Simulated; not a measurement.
`CB([SiH3])Cl` + CH₃NH₂ → `CNB(C)[SiH3]` + HCl at 700 K and 1 bar (ligand exchange at a B–Cl bond).

Calculated with an electronic-structure code (gas phase, PBE0-D4/def2-TZVP geometries, no zero-point term in ΔE). CCSD(T)/CBS adds triple-zeta CCSD(T) − MP2 to the extrapolated MP2 energy (def2 sets, frozen cores). This one scheme is used for every species. Each species was taken in one conformer, which may not be the lowest.

```tsv
species	CCSD(T)/CBS energy (Eh)	H − E (kJ/mol)	S (J/(mol·K))
`CB([SiH3])Cl`	-815.34368	248.3	471.5
CH₃NH₂	-95.75281	207.6	296.6
`CNB(C)[SiH3]`	-450.73419	416.1	524.6
HCl	-460.38127	38.4	211.8
```

H − E and S are ideal-gas, rigid-rotor, harmonic terms from PBE0-D4/def2-TZVP, for one conformer and one mirror image of each species. 1 Eh = 2625.50 kJ/mol, R = 8.31446 J/(mol·K).

Q: By hand: ΔE, ΔH, ΔS and ΔG.

A: ΔE = (-450.73419) + (-460.38127) − (-815.34368) − (-95.75281) = -0.01897 Eh = -49.8 kJ/mol. Δ(H − E) = 416.1 + 38.4 − 248.3 − 207.6 = -1.4, so ΔH = -51.2 kJ/mol. ΔS = 524.6 + 211.8 − 471.5 − 296.6 = -31.7 J/(mol·K). ΔG = -51.2 − 700 × (-31.7)/1000 = -29.0 kJ/mol.

Q: By hand: the equilibrium constant, and the temperature at which ΔG would vanish if ΔH and ΔS stayed fixed.

A: log₁₀ K = −ΔG/(RT ln 10) = 2.2. ΔG = 0 at ΔH/ΔS = 1615 K.

TΔS isn't small against ΔH here. A doubt of 5 kJ/mol in ΔE shifts log₁₀ K by 0.4 here. Other conformers and mirror images would add mixing entropy, several J/(mol·K) or more a flexible species. Modes under 60 cm⁻¹, often nearly free rotors, make the harmonic entropy too high. These are equilibria of isolated gas molecules and say nothing of rates. Largest T1 diagnostic: 0.013 (customary marks: 0.02 for closed shells, 0.045 for open ones).

Wall-clock times of runs on species here (2 to 15 atoms): PBE0-D4/def2-TZVP relaxation (4 runs), 0.65 s to 4.2 min each; PBE0-D4/def2-TZVP vibrational analysis (4 runs), 1.5 s to 7.9 min each. They ran on 2 to 4 threads (processor not recorded). The program was a development build.
